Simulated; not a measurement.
Values are calculated unless marked as measured or tabulated.
Species: neutral magnesium. Configuration: [Ne] 3s2.

Level of theory: non-relativistic Kohn-Sham, PBEsol, spin-polarised, spherical densities, point nucleus (a radial shooting solver on a logarithmic mesh with Libxc functionals).

Energy parts (eV):
total: -5429.144
kinetic: 5417.877
electron-nucleus: -13019.751
Hartree: 2604.019
exchange-correlation: -431.288

Orbitals (lengths in bohr, moments of r in powers of bohr; <r^-3> diverges for s and p1/2):
\begin{tabular}{lrrrr}
orbital & occ. & eigenvalue (eV) & <r^-3> & <1/r> \\ \hline
1s & 2 & -1254.192 & - & 11.57 \\
2s & 2 & -79.3015 & - & 2.090 \\
2p & 6 & -46.5930 & 25.37 & 1.953 \\
3s & 2 & -4.6727 & - & 0.4200 \\
\end{tabular}

The highest occupied level is 3s at -4.673 eV. Summed over all electrons, <r^2> = 28.29 bohr^2, which gives a Langevin (diamagnetic) susceptibility term of -22.4 x 10^-6 cm^3/mol.

Cost: the run behind this needed 0.09 s of wall time on one thread of Arm Neoverse V2. The host was shared, so the time is rough.
